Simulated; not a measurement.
Ionisation ladder of cadmium, from Cd I to Cd XII. Each ion is in the ground configuration listed by NIST, and IE = E(next ion) - E(this ion). Calculated with a radial shooting solver on a logarithmic mesh with Libxc functionals: non-relativistic Kohn-Sham, PBEsol, spin-polarised, spherical densities, point nucleus; open shells are filled with parallel spins first (spin-orbit coupling, left out, can overturn this in heavy ions); relativity is left out, which matters for an element this heavy.

species  configuration  IE, Delta-SCF (eV)  -e(HOMO) (eV)     HOMO  <r> HOMO (bohr)  IE, NIST (eV)    kind  error (eV)
Cd I     [Kr] 4d10 5s2               8.495          5.315       5s             3.01          8.994    exp.      -0.498
Cd II    [Kr] 4d10 5s1              16.478         12.824    5s up             2.73         16.908    exp.      -0.430
Cd III       [Kr] 4d10              38.288         30.846       4d             1.24          37.47    exp.      +0.820
Cd IV         [Kr] 4d9              54.016         45.951  4d down             1.19             51  theory      +3.016
Cd V          [Kr] 4d8              70.854         62.266  4d down             1.15             68  theory      +2.954
Cd VI         [Kr] 4d7              88.637         79.600  4d down             1.11             87  theory      +1.637
Cd VII        [Kr] 4d6              107.23         97.809  4d down             1.08            105  theory        +2.2
Cd VIII       [Kr] 4d5              132.36         122.17    4d up             1.04            130  theory        +2.3
Cd IX         [Kr] 4d4              153.25         142.68    4d up             1.01            150  theory        +3.2
Cd X          [Kr] 4d3              174.83         163.93    4d up            0.989            173  theory        +1.8
Cd XI         [Kr] 4d2              197.07         185.85    4d up            0.967            195  theory        +2.1
Cd XII        [Kr] 4d1              219.87         208.38    4d up            0.946            218  theory        +1.9

Reference values: NIST Atomic Spectra Database (exp. = measured, semi-emp. = semi-empirical, theory = theoretical value adopted there). Errors are taken from the NIST values before rounding. The ionisation energy per charge of the ion left behind rises most, in proportion, at Cd III ([Kr] 4d10), from 8.239 to 12.763 eV. Against the entries that are not theoretical the mean signed error is -2.0 % and the largest -5.5 %. Relativity is left out here, which matters for elements this heavy. Open shells are spherical and high-spin; term and fine-structure splittings are not resolved.

Timing: 13 timed runs behind this took 0.11 to 2.7 s of wall time each (median 0.13 s), on one thread (processor not recorded).
